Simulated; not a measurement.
A nudged elastic band was laid between two geometries of C3H9Al + H2 (15 atoms, charge 0, multiplicity 1).

All numbers below come from RKS BLYP-D4/6-31G*.

| Quantity | Value |
| --- | --- |
| movable images | 7 |
| climbing image | yes |
| spring | 5.0 eV/Å² |
| optimiser | quadratic models (default) |
| start path | through a guess of the saddle point |
| force threshold | 0.05 eV/Å |
| iteration limit | 60 |
| end points | relaxed |

Initial state:

```xyz
15
Properties=species:S:1:pos:R:3
Al -0.005 0.179 0.115
C -0.014 0.307 2.094
H -0.941 -0.084 2.551
H 0.840 -0.219 2.559
H 0.068 1.365 2.411
C 1.720 0.094 -0.859
H 2.026 -0.959 -1.011
H 1.665 0.550 -1.863
H 2.545 0.582 -0.310
C -1.725 0.182 -0.871
H -2.400 -0.618 -0.512
H -2.271 1.132 -0.715
H -1.605 0.050 -1.961
H -0.185 -3.073 0.660
H -0.146 -2.633 1.265
```

Final state:

```xyz
15
Properties=species:S:1:pos:R:3
Al -0.058 -0.960 -0.596
C -0.039 -0.050 2.418
H -0.343 0.023 3.474
H 0.974 0.360 2.294
H -0.753 0.524 1.807
C 1.718 -0.113 -0.805
H 2.127 -0.316 -1.815
H 1.688 0.985 -0.690
H 2.456 -0.512 -0.086
C -1.739 -0.002 -1.012
H -2.573 -0.322 -0.362
H -1.645 1.095 -0.930
H -2.057 -0.216 -2.051
H -0.133 -2.523 -0.226
H -0.049 -1.116 2.135
```

Problem. Which bonds break or form, and what moves?

Solution. Bonds broken: Al1–C2, H14–H15. Bonds formed: Al1–H14, C2–H15. C3H9Al + H2 becomes C2H7Al + CH4.

Problem. Give the energies along the band, and the barrier.

Solution. It converged. The highest image is number 4 of 0 to 8, 1.12 eV above the first end and 1.51 eV above the last; the last end lies 0.39 eV below the first. A structure lower than the first end lies on the path between it and the top, so the climb from that side starts below the end, which may itself be a saddle point or a shallow side well. Neighbouring images differ by up to 1.3 eV, so the band resolves the path poorly. A vibrational analysis at the climbing image gives one clearly imaginary mode, 1275i cm⁻¹: a first-order saddle point. The orbitals stay closed-shell, which can raise the energy where a bond breaks towards radicals; this wasn't checked here.

| image | path coordinate (Å) | energy (eV) | Al1–C2 (Å) | H14–H15 (Å) | Al1–H14 (Å) |
| --- | --- | --- | --- | --- | --- |
| 0 | 0.00 | 0.00 | 1.98 | 0.75 | 3.30 |
| 1 | 0.95 | 0.00 | 1.98 | 0.75 | 3.06 |
| 2 | 1.90 | 0.00 | 1.98 | 0.75 | 2.94 |
| 3 | 2.85 | 0.14 | 1.99 | 0.76 | 2.32 |
| 4 | 3.80 | 1.12 | 2.19 | 1.06 | 1.78 |
| 5 | 4.67 | -0.19 | 2.68 | 1.90 | 1.61 |
| 6 | 5.54 | -0.38 | 3.10 | 2.57 | 1.61 |
| 7 | 6.41 | -0.38 | 3.14 | 2.66 | 1.61 |
| 8 | 7.27 | -0.39 | 3.15 | 2.75 | 1.61 |

Problem. What is the geometry of the highest image?

Solution. 
```xyz
15
Properties=species:S:1:pos:R:3
Al -0.018 -0.442 -0.091
C -0.066 -0.017 2.054
H -0.993 -0.203 2.621
H 0.804 -0.223 2.699
H -0.041 1.069 1.838
C 1.774 -0.018 -0.793
H 1.933 -0.427 -1.807
H 1.932 1.074 -0.859
H 2.570 -0.425 -0.146
C -1.799 -0.083 -0.852
H -2.602 -0.511 -0.226
H -1.991 1.003 -0.933
H -1.913 -0.505 -1.866
H 0.005 -2.090 0.582
H -0.024 -1.346 1.336
```

The run took 7.5 min on 2 threads of Arm Neoverse N1 (shared host), peak memory 0.14 GiB.
